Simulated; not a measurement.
Results of a calculation; reference values are marked as such.
Valence configurations of Rn+. Level of theory: Dirac Kohn-Sham, PBEsol, spin-unpolarised, spherical densities, point nucleus; open shells fill j = l - 1/2 first (a radial shooting solver on a logarithmic mesh with Libxc functionals). Energies are relative to [Hg] 6p5; eigenvalues in eV.

valence                     E (eV)  e(4f5/2)  e(4f7/2)  e(5d3/2)  e(5d5/2)  e(6p1/2)
[Hg] 6p5                     0.000   -228.76   -221.72   -57.679   -53.246   -18.741
[Xe] 4f14 5d10 6s1.5 6p5.5   7.904   -229.77   -222.73   -58.598   -54.154   -19.216
[Xe] 4f14 5d10 6s1 6p6      15.900   -230.77   -223.73   -59.502   -55.045   -19.679
[Xe] 4f14 5d9 6s2 6p6       40.358   -235.89   -228.84   -62.875   -58.289   -20.434

NIST lists [Hg] 6p5 as the ground configuration; this level of theory agrees among the configurations tried. The energies are those of spherical spin-averaged densities, not of single terms.

Timing: 4 timed runs behind this took 0.15 s of wall time each, on one thread (processor not recorded).
